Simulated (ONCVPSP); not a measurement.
## Plane-wave convergence, ONCV potential for curium (Cm)

Cm (Z = 96), optimised norm-conserving Vanderbilt (ONCV), made with ONCVPSP 4.0.1 (PBE, scalar-relativistic). Core [Xe] 4f14, reference 5d10 5f7 6s2 6p6 6d1 7s2. Waves: 6s+7s: rc 2.50 bohr, ncon 4, nbas 7, qcut 6.3 1/bohr, 2 projectors; 6p: rc 1.65 bohr, ncon 4, nbas 7, qcut 4.6 1/bohr, 2 projectors, debl 3.9 Ha; 5d+6d: rc 1.20 bohr, ncon 4, nbas 8, qcut 10.7 1/bohr, 2 projectors; 5f: rc 1.50 bohr, ncon 4, nbas 8, qcut 12.7 1/bohr, 2 projectors, debl 2.2 Ha. Local part: polynomial inside 0.90 bohr (lpopt 3, dvloc0 2 Ha). Core correction: Teter function, fcfact 5.25, rcfact 1.3.

Problem. For each optimised wave give the share of its norm inside rc, the residual kinetic energy above qcut (Ha) and the cutoffs (Ha) for errors of 10, 1, 0.1 and 0.01 mHa per electron.

Solution.

| wave | norm inside rc | residual KE | 10 mHa | 1 mHa | 0.1 mHa | 0.01 mHa |
| --- | --- | --- | --- | --- | --- | --- |
| 6s | 0.987 | 3.2e-08 | 8.0 | 11.1 | 13.6 | 15.7 |
| 7s | 0.134 | 3.7e-08 | 6.3 | 10.5 | 13.4 | 15.7 |
| 6p | 0.523 | 1.2e-02 | 11.3 | 43.3 | 53.5 | 68.9 |
| p projector 2 | 0.083 | 3.0e-02 | 12.9 | 29.1 | 51.6 | 74.6 |
| 5d | 0.917 | 6.5e-05 | 42.0 | 49.5 | 56.5 | 128.5 |
| 6d | 0.028 | 9.4e-06 | 33.0 | 42.9 | 50.5 | 57.6 |
| 5f | 0.753 | 6.7e-08 | 47.3 | 56.6 | 64.2 | 70.2 |
| f projector 2 | 0.065 | 8.1e-08 | 42.8 | 53.9 | 62.8 | 69.8 |

The occupied waves need 57 Ha and 64 Ha for 1 and 0.1 mHa. Note: ghosts flagged at negative energy: s at -273.4 eV, p at -22.7 eV; no localised positive-energy state flagged. A true bound ghost makes a file unfit for plane-wave use. 2 of 4 tests not solved or not reliable.

The ONCVPSP run behind this took 5.2 s of wall time on one thread (processor not recorded).
